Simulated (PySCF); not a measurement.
Job file and geometry (Å, from GFN2-xTB) of an NMR shielding run on `C#C[SiH2]S[Si@H](C)CC`, C₅H₁₂SSi₂, GIAO PBE0/pcSseg-1 NMR shielding, non-relativistic, gas phase (PySCF 2.14.0, density-fitted response routines); density fitting, a coarse starting grid and PySCF grid level 2 are the driver's defaults:

```
$ OMP_NUM_THREADS=1 python probes_run.py task.json out

{"job": {"kind": "nmr", "xc": "PBE0", "basis": "pcSseg-1"}, "charge": 0, "multiplicity": 1}
C      0.533124    -1.119373     3.428374
C      1.116903    -0.355069     2.706661
Si     1.998252     0.802904     1.567547
S      2.018070     0.004325    -0.434781
Si     0.081770    -0.917562    -0.714125
C     -0.069487    -1.214494    -2.579096
C     -1.299403     0.215343    -0.048992
C     -1.361825     1.573267    -0.741793
H      0.028167    -1.784231     4.069370
H      1.281504     2.076699     1.568044
H      3.407168     0.909630     1.913427
H      0.098720    -2.171875     0.043476
H      0.702703    -1.895299    -2.923390
H     -1.033715    -1.647835    -2.826479
H      0.039750    -0.289957    -3.139018
H     -1.154877     0.364994     1.022903
H     -2.260097    -0.288221    -0.163322
H     -0.405553     2.087641    -0.667972
H     -2.124191     2.204681    -0.287761
H     -1.602131     1.455109    -1.796109
```

**Question.** Write the output of this run.

**Answer.** 
```
coarse grid: 17744 points
cycle   1  E = -1174.1151310357  dE =  5.176e-01  |g| = 5.654e-01  |ddm| = 4.053e+00
cycle   2  E = -1174.1037235062  dE =  1.141e-02  |g| = 6.048e-01  |ddm| = 1.186e+00
cycle   3  E = -1174.1988568634  dE = -9.513e-02  |g| = 6.413e-02  |ddm| = 6.078e-01
cycle   4  E = -1174.1991806316  dE = -3.238e-04  |g| = 5.319e-02  |ddm| = 8.269e-02
cycle   5  E = -1174.1998639619  dE = -6.833e-04  |g| = 1.264e-02  |ddm| = 4.250e-02
cycle   6  E = -1174.1999056860  dE = -4.172e-05  |g| = 2.702e-03  |ddm| = 1.541e-02
cycle   7  E = -1174.1999076282  dE = -1.942e-06  |g| = 3.937e-04  |ddm| = 3.589e-03
final grid: 156104 points
cycle   8  E = -1174.2498000830  dE = -3.401e-05  |g| = 8.759e-03  |ddm| = 3.221e-02
cycle   9  E = -1174.2497906450  dE =  9.438e-06  |g| = 1.049e-02  |ddm| = 1.871e-02
cycle  10  E = -1174.2498197300  dE = -2.908e-05  |g| = 5.214e-04  |ddm| = 1.092e-02
cycle  11  E = -1174.2498197959  dE = -6.596e-08  |g| = 2.070e-04  |ddm| = 9.561e-04
cycle  12  E = -1174.2498198054  dE = -9.451e-09  |g| = 8.311e-05  |ddm| = 2.280e-04
cycle  13  E = -1174.2498198067  dE = -1.344e-09  |g| = 4.233e-05  |ddm| = 8.709e-05
cycle  14  E = -1174.2498198072  dE = -4.457e-10  |g| = 6.147e-06  |ddm| = 3.231e-05
converged SCF energy = -1174.2498198072

GIAO shielding tensors (ppm)
atom      isotropic    diamagn.    paramagn.     s11        s22        s33       span
  0 C       79.890     260.722    -180.832     -3.527      2.693    240.502    244.028
  1 C      101.554     261.720    -160.166      6.444      9.965    288.252    281.808
  2 Si     408.048     879.860    -471.812    379.443    400.418    444.283     64.841
  3 S      803.606    1062.178    -258.572    724.718    808.006    878.094    153.376
  4 Si     346.044     882.577    -536.533    309.230    362.163    366.739     57.509
  5 C      190.129     254.549     -64.421    181.047    188.215    201.124     20.078
  6 C      175.400     256.861     -81.462    171.390    176.447    178.362      6.972
  7 C      178.563     248.620     -70.056    173.480    174.918    187.292     13.813
  8 H       29.568      33.382      -3.814     24.268     25.032     39.404     15.136
  9 H       26.580      29.789      -3.209     22.879     25.096     31.764      8.885
 10 H       26.668      26.961      -0.293     22.278     24.432     33.293     11.015
 11 H       26.453      32.470      -6.018     22.916     25.004     31.439      8.523
 12 H       31.203      29.841       1.361     26.007     28.882     38.719     12.712
 13 H       31.633      30.681       0.952     26.543     28.448     39.909     13.366
 14 H       31.127      31.839      -0.711     26.707     29.923     36.751     10.044
 15 H       30.408      36.262      -5.854     25.546     28.812     36.865     11.319
 16 H       31.058      33.718      -2.660     26.584     28.690     37.901     11.317
 17 H       30.557      32.529      -1.973     25.332     31.363     34.976      9.645
 18 H       30.440      29.918       0.523     25.321     27.455     38.546     13.225
 19 H       30.891      31.350      -0.458     25.593     29.778     37.302     11.709
```

**Question.** Turn these shieldings into chemical shifts. Referencing at the same level of theory: ¹³C (σ = 186.93 ppm) and ²⁹Si (σ = 349.16 ppm) and ¹H (σ = 31.72 ppm) vs TMS; ³³S (σ = 503.73 ppm) vs CS2.

**Answer.** Averaging equivalent atoms: C 0: 107.0; C 1: 85.4; C 6: 11.5; C 7: 8.4; C 5: -3.2; Si 4: 3.1; Si 2: -58.9; S 3: -300; H 11: 5.26; H 9: 5.14; H 10: 5.05; H 8: 2.15; H 15: 1.31; H 17/18/19: 1.09; H 16: 0.66; H 12/13/14: 0.40 ppm. 

Size and cost of the density-fitted run: 217 basis functions, 93 s wall time on 1 thread of an Arm Neoverse N1, shared host; peak memory 0.94 GiB.
